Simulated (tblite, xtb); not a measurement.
C$_{2}$H$_{4}$N (SMILES [CH-]1CN1), charge -1, singlet, geometry from GFN2-xTB. Base run: GFN1-xTB (xtb).

The xtb input:
```
$ xtb mol.xyz --gfn 1 --chrg -1 --json

# file mol.xyz
7

C     -0.16079522    -0.43123962     0.82496890
N     -0.04690199     0.84606507     0.03823031
C     -0.06119334    -0.43157791    -0.65959021
H      0.89857707     1.26186457     0.00389369
H     -0.96343833    -0.59326471    -1.26661453
H      0.87775281    -0.71036885     1.24431280
H      0.84735364    -0.70378134    -1.24147629
```

Programs used: tblite, xtb; a row that names a program was run with it.

Each row names what was changed in the base input (with any setting that the change needs).

```json
[
 {"change": "base", "ΔE vs base (kJ/mol)": "0.00", "HOMO-LUMO gap (eV)": "5.17", "G_solv (kcal/mol)": "-", "SCF cycles": "9"},
 {"change": "program = tblite; method = gfn1; option = --grad", "ΔE vs base (kJ/mol)": "0.00", "HOMO-LUMO gap (eV)": "-", "G_solv (kcal/mol)": "-", "SCF cycles": "-"},
 {"change": "etemp = 10000", "ΔE vs base (kJ/mol)": "-22.56", "HOMO-LUMO gap (eV)": "5.49", "G_solv (kcal/mol)": "-", "SCF cycles": "9"},
 {"change": "program = tblite; method = gfn1; option = (--efield, 0,0,0.1)", "ΔE vs base (kJ/mol)": "6.16", "HOMO-LUMO gap (eV)": "-", "G_solv (kcal/mol)": "-", "SCF cycles": "-"},
 {"change": "acc = 30", "ΔE vs base (kJ/mol)": "0.00", "HOMO-LUMO gap (eV)": "5.17", "G_solv (kcal/mol)": "-", "SCF cycles": "8"},
 {"change": "program = tblite; method = gfn1; option = (--alpb, water)", "ΔE vs base (kJ/mol)": "-242.4", "HOMO-LUMO gap (eV)": "-", "G_solv (kcal/mol)": "-", "SCF cycles": "-"},
 {"change": "gbsa = chcl3", "ΔE vs base (kJ/mol)": "-260.4", "HOMO-LUMO gap (eV)": "5.52", "G_solv (kcal/mol)": "-62.79", "SCF cycles": "8"},
 {"change": "program = tblite; method = gfn1; option = (--etemp, 2000)", "ΔE vs base (kJ/mol)": "0.00", "HOMO-LUMO gap (eV)": "-", "G_solv (kcal/mol)": "-", "SCF cycles": "-"},
 {"change": "etemp = 5000", "ΔE vs base (kJ/mol)": "-0.47", "HOMO-LUMO gap (eV)": "5.19", "G_solv (kcal/mol)": "-", "SCF cycles": "9"},
 {"change": "acc = 0.1", "ΔE vs base (kJ/mol)": "0.00", "HOMO-LUMO gap (eV)": "5.17", "G_solv (kcal/mol)": "-", "SCF cycles": "11"},
 {"change": "alpb = acetonitrile", "ΔE vs base (kJ/mol)": "-250.2", "HOMO-LUMO gap (eV)": "5.42", "G_solv (kcal/mol)": "-60.03", "SCF cycles": "9"}
]
```

ALPB and GBSA are two models with their own fitted parameters for each solvent, which aren't always the measured dielectric constant.
